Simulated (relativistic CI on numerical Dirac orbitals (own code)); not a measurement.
## One change at a time: Rn61+

Base calculation: Dirac-Coulomb-Breit CI, orbitals from a KLI potential per configuration, model QED (radiative potential, 1s self-energy scaled to tabulated hydrogen-like ionisation energies), unscaled Slater integrals.

Configurations in the expansion (outside the closed core [Ne]): 3s²3p⁶3d⁷, 3s²3p⁵3d⁸, 3s²3p⁴3d⁹, 3s3p⁶3d⁸, 3p⁶3d⁹, 3s3p⁵3d⁹, 3s²3p⁶3d⁶4s, 3s²3p⁶3d⁶4p, 3s²3p⁴3d⁸4s, 3s²3p⁶3d⁶4d, 3s²3p⁴3d⁸4p, 3s²3p⁵3d⁷4s, 3s²3p⁶3d⁶4f, 3s²3p⁴3d⁸4d, 3s3p⁵3d⁸4s, 3s²3p⁵3d⁷4p, 3s3p⁵3d⁸4p, 3s²3p⁶3d⁵4s², 3s²3p⁵3d⁷4d, 3s3p⁵3d⁸4d, 3s3p⁶3d⁷4s, 3s²3p⁶3d⁵4s4p, 3s²3p⁵3d⁷4f, 3p⁶3d⁸4s, 3s²3p⁶3d⁶5s, 3s²3p⁶3d⁵4p², 3s3p⁶3d⁷4p, 3p⁶3d⁸4p, 3s²3p⁶3d⁶5p, 3s²3p⁵3d⁶4s², 3s²3p⁶3d⁶5d, 3p⁶3d⁸4d, 3s²3p⁶3d⁶5f, 3s3p⁶3d⁶4s², 3s²3p⁵3d⁷5s, 3s²3p⁶3d⁶6s. Levels of other configurations are missing.

Variants: (1) QED terms removed. Shifts of the energy above 3s²3p⁶3d⁷ ⁴F9/2, in eV, for the lowest level and the first level of each name with at least 55 % of one term (blank where a level changes its place among those of its configuration and J or its character, or is not in the variant):

```
            Level     Base   Δ(1)
  3s²3p⁶3d⁷ ⁴F9/2     0.00   0.00
  3s²3p⁶3d⁷ ⁴F7/2   137.69  -0.34
  3s²3p⁶3d⁷ ⁴P5/2   153.25  -0.35
 3s²3p⁶3d⁷ ²H11/2   155.17  -0.34
  3s²3p⁶3d⁷ ²F7/2   164.99  -0.34
  3s²3p⁶3d⁷ ²F5/2   169.81  -0.34
  3s²3p⁶3d⁷ ²D3/2   193.21  -0.34
  3s²3p⁶3d⁷ ⁴F5/2   283.70  -0.69
  3s²3p⁶3d⁷ ²H9/2   293.97  -0.69
3s²3p⁵3d⁸ ⁴G°11/2   558.86  +1.27
 3s²3p⁵3d⁸ ²D°5/2   573.34  +1.28
 3s²3p⁵3d⁸ ⁴F°9/2   582.13  +1.28
 3s²3p⁵3d⁸ ²P°3/2   615.23  +1.28
 3s²3p⁵3d⁸ ⁴G°9/2   706.38  +0.93
3s²3p⁵3d⁸ ²H°11/2   731.50  +0.94
 3s²3p⁵3d⁸ ²G°9/2   755.22  +0.94
 3s²3p⁵3d⁸ ²F°5/2   770.85  +0.95
 3s²3p⁵3d⁸ ⁴D°1/2   880.55  +0.60
  3s²3p⁴3d⁹ ⁴F9/2  1162.49  +2.50
  3s²3p⁴3d⁹ ²P1/2  1173.80  +2.50
  3s²3p⁴3d⁹ ²D5/2  1197.65  +2.50
```

At this charge energies of transitions that change n are usually good to better than 1 %, and those within a shell (Δn = 0) to a few per cent.

Ionisation energy from the two ground configurations alone: base 6645.85 eV. The NIST ASD value (theoretical) is 6646 eV.

LS names give the leading component of a level, which can be under half, so a name can repeat, a term be missing and a line seem to break the LS rules.

Run times: of two timed runs behind this, the shorter took 16 s of wall time and the longer 19 s, on one thread (processor not recorded).
